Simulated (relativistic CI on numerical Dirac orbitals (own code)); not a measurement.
# Ts⁵⁰⁺: computed level list

Calculated at this level of theory: Dirac-Coulomb-Breit CI, orbitals from a KLI potential per configuration, model QED (radiative potential, 1s self-energy scaled to tabulated hydrogen-like ionisation energies up to Z = 110 and extrapolated), unscaled Slater integrals (own radial code, finite nucleus).

Configurations in the expansion (outside the closed core [Kr] 4d10): 4f14 5s2 5p5, 4f14 5s2 5p4 5d, 4f14 5s 5p6, 4f14 5s2 5p4 5f, 4f14 5s 5p5 5d, 4f14 5s2 5p4 5g, 4f14 5s 5p5 5f, 4f14 5s2 5p3 5d 5f, 4f14 5s2 5p4 6s, 4f14 5s 5p5 5g, 4f13 5s2 5p6, 4f14 5s 5p4 5d2. Double excitations out of closed p, d and f shells are left out; levels of such configurations are missing from the list, as are those of other unlisted configurations, and high levels can miss mixing partners.

The lowest level is 4f14 5s2 5p5 2P°_3/2, with 100 % of that term; Hund's rules for 4f14 5s2 5p5 give 2P° with J = 3/2, in agreement.

```
No.       Configuration  Term     J   E (eV)    %     Next component (%)  Landé g  Lifetime (s)
  1        4f14 5s2 5p5   2P°   3/2    0.000  100                           1.328              
  2     4f14 5s2 5p4 5d    4D   3/2  178.815   33                  33 2D    1.188      9.25e-11
  3     4f14 5s2 5p4 5d    4D   5/2  182.259   34                  26 2F    1.165      4.00e-11
  4     4f14 5s2 5p4 5d    4P   1/2  182.574   51                  26 2P    1.747      8.39e-12
  5     4f14 5s2 5p4 5d    2F   7/2  183.633   37                  29 2G    1.105      4.93e-03
  6     4f14 5s2 5p4 5d    2D   3/2  192.731   67                  18 4F    0.826      6.85e-11
  7     4f14 5s2 5p4 5d    2F   7/2  235.647   49                  41 4D    1.249      1.05e-06
  8     4f14 5s2 5p4 5d    4F   9/2  236.651   67                  33 2G    1.255      1.17e-06
  9     4f14 5s2 5p4 5d    2P   1/2  241.430   61                  22 2S    1.147      1.70e-12
 10     4f14 5s2 5p4 5d    2D   5/2  249.524   55                  21 4P    1.209      8.89e-11
 11     4f14 5s2 5p4 5d    2P   3/2  255.774   44                  32 2D    1.211      5.01e-13
 12     4f14 5s2 5p4 5d    2D   5/2  259.993   63                  17 4D    1.194      3.49e-13
 13        4f14 5s2 5p5   2P°   1/2  357.638   99                           0.655      1.39e-09
 14     4f14 5s2 5p4 5f   2F°   5/2  473.094   42                 39 4F°    1.000      5.27e-13
 15     4f14 5s2 5p4 5f   2D°   3/2  474.718   39                 37 4D°    0.873      5.24e-13
 16     4f14 5s2 5p4 5f   4F°   7/2  476.393   38                 26 2G°    1.095      5.00e-13
 17     4f14 5s2 5p4 5f   4D°   1/2  477.554   67                 33 2P°    0.216      5.25e-13
 18     4f14 5s2 5p4 5f   2G°   9/2  477.816   37                 30 2H°    1.071      4.59e-13
 19         4f14 5s 5p6    2S   1/2  486.432   92   3 4f14 5s2 5p4 5d 2S    1.994      1.34e-13
 20     4f14 5s2 5p4 5f   2F°   5/2  486.585   61                 16 4G°    0.910      4.90e-13
 21     4f14 5s2 5p4 5f   2G°   9/2  490.398   50                 39 4F°    1.192      6.87e-13
 22     4f14 5s2 5p4 5f   4G°  11/2  491.376   67                 33 2H°    1.208      6.54e-13
 23     4f14 5s2 5p4 5f   2D°   3/2  495.599   48                 31 2P°    1.029      7.67e-13
 24     4f14 5s2 5p4 5f   2F°   7/2  499.441   59                 18 2G°    1.128      7.52e-13
 25     4f14 5s2 5p4 5f   2D°   5/2  501.385   48                 31 2F°    1.083      7.53e-13
 26     4f14 5s2 5p4 5f   2F°   7/2  503.893   65                 14 4D°    1.143      6.95e-13
 27     4f14 5s2 5p4 5d    4D   1/2  532.204   81                  15 2P    0.175      4.80e-12
 28     4f14 5s2 5p4 5d    4F   3/2  537.043   35                  31 4D    0.919      3.10e-11
 29     4f14 5s2 5p4 5d    4F   5/2  539.879   50                  37 2F    0.982      3.51e-12
 30     4f14 5s2 5p4 5d    2G   7/2  540.831   59                  24 2F    1.004      2.28e-09
 31     4f14 5s2 5p4 5d    2D   5/2  554.534   43                  30 2F    1.127      7.24e-14
 32     4f14 5s2 5p4 5d    2P   1/2  554.616   32                  31 4P    1.764      5.35e-14
 33     4f14 5s2 5p4 5d    2P   3/2  555.192   37                  30 2D    1.214      7.92e-14
 34     4f14 5s2 5p4 5d    4D   7/2  591.042   47                  37 4F    1.306      1.76e-09
 35     4f14 5s2 5p4 5d    2P   3/2  594.387   50                  20 4P    1.299      4.21e-12
 36     4f14 5s2 5p4 5d    2G   9/2  596.189   67                  32 4F    1.178      1.88e-09
 37     4f14 5s2 5p4 5d    2F   5/2  596.195   45                  19 4P    1.136      2.16e-11
 38     4f14 5s2 5p4 6s    4P   5/2  596.734   43  22 4f14 5s2 5p4 5d 2D    1.384      7.68e-13
 39     4f14 5s2 5p4 5d    2D   5/2  600.193   31                  24 4P    1.345      1.14e-12
 40     4f14 5s2 5p4 6s    2P   3/2  601.590   55                  32 2D    1.201      7.46e-14
 41     4f14 5s2 5p4 5d    2F   7/2  602.409   73                  15 4F    1.149      1.94e-09
 42     4f14 5s2 5p4 6s    2S   1/2  608.374   65                  23 4P    1.996      1.34e-13
 43     4f14 5s2 5p4 5d    2D   3/2  619.098   64                  17 2P    0.894      3.11e-13
 44     4f14 5s2 5p4 5d    2P   1/2  622.690   63                  32 2S    1.142      2.51e-13
 45  4f14 5s2 5p3 5d 5f    4I   9/2  649.116   29                  28 2H    0.902
```

Energies count from the lowest computed level; ° marks odd parity; lifetimes are radiative, by E1, M1, E2, M2, E3 decay to levels of this space only; some are left blank where a channel outside the calculation adds to the decay or the decay crosses a small, uncertain gap.

The mean weight of the leading LS term, summed over parents, in these 45 levels is 54 %, and that of the leading jj configuration (from the same eigenvectors) 97 %, so jj coupling describes them better and the LS labels are nominal.

At this charge energies of transitions that change n are usually good to better than 1 %, and those within a shell (Δn = 0) to a few per cent.

LS names give the leading component of a level, which can be under half, so a name can repeat, a term be missing and a line seem to break the LS rules.

Run time: the run behind this needed 1.6 s of wall time on one thread of Arm Neoverse N1. The host was shared with other jobs, which can slow a run.
